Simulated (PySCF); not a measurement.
B(H)2(Cl)(HNMe2) (C2H9BClN), SMILES ClB.CNC (of its parts, which are bonded in the computed structure), neutral, multiplicity 1. Atoms are numbered in the order given.

```xyz
14

B     -0.4755    -1.0935     0.0000
H     -0.5327    -1.7443    -1.0254
H     -0.5327    -1.7443     1.0254
Cl    -1.7046     0.3213     0.0000
C      1.2969     0.3622     1.2291
N      1.0190    -0.4173     0.0000
C      1.2969     0.3622    -1.2291
H      2.3168     0.7746     1.2075
H      0.5588     1.1713     1.2899
H      1.1694    -0.2939     2.0988
H      1.6359    -1.2342     0.0000
H      2.3168     0.7746    -1.2075
H      0.5588     1.1713    -1.2899
H      1.1694    -0.2939    -2.0988
```
Charge 0, spin multiplicity 1.

Geometry: B3LYP-D3(BJ)/def2-SVP. The structure was generated by enumeration; whether it is a known compound was not checked.

All values below come from B3LYP/def2-TZVP (PySCF).

Symmetry labels are those of the subgroup Cs that the program uses (full group Cs).

Computed valence orbital energies around the gap with their symmetry:
| orbital | symmetry | energy (eV) |
|---|---|---|
| HOMO−7 | A" | -11.86 |
| HOMO−6 | A' | -11.37 |
| HOMO−5 | A" | -11.19 |
| HOMO−4 | A' | -9.82 |
| HOMO−3 | A" | -9.06 |
| HOMO−2 | A' | -8.99 |
| HOMO−1 | A' | -7.47 |
| HOMO | A" | -6.89 |
| LUMO | A' | -0.02 |
| LUMO+1 | A' | 0.95 |
| LUMO+2 | A" | 1.58 |
| LUMO+3 | A' | 1.65 |
